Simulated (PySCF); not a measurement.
**Low-lying terms of At⁵⁺ (astatine, charge +5)**

Ground state [Xe] 4f14 5d10 6s2, ¹S. Calculation: PySCF 2.14, in aug-cc-pVTZ-PP with one added diffuse shell each of d, f type with ECP60MDF (6s5p5d3f, 67 functions); a scalar-relativistic core potential. Vertical excitation energies in eV without spin-orbit coupling; excited terms of each kind are numbered among those the solver found. Frozen: 5s2 5p6.

| term | leading excitation | EOM-EE-CCSD |
| --- | --- | --- |
| 1 3P° | 6s → p | 14.362 |
| 1 1P° | 6s → p | 18.666 |
| 1 3D | 6s → d | 33.769 |
| 1 3S | 6s → s | 36.267 |
| 1 1D | 6s → d | 36.708 |
| 1 1S | 6s → s | 37.211 |
| 1 3F° | 6s → f | 40.398 |
| 1 1F° | 6s → f | 41.016 |
| 2 3P° | 6s → p | 42.474 |
| 2 1P° | 6s → p | 42.654 |
| 2 3D | 6s → d | 49.896 |
| 2 1D | 6s → d | 50.094 |

Doubly excited terms such as np² are absent. The solver can miss terms.

Time and hardware: the PySCF run behind this took 46 s of wall time on one thread of Arm Neoverse V2. The host was shared, so the time is rough.
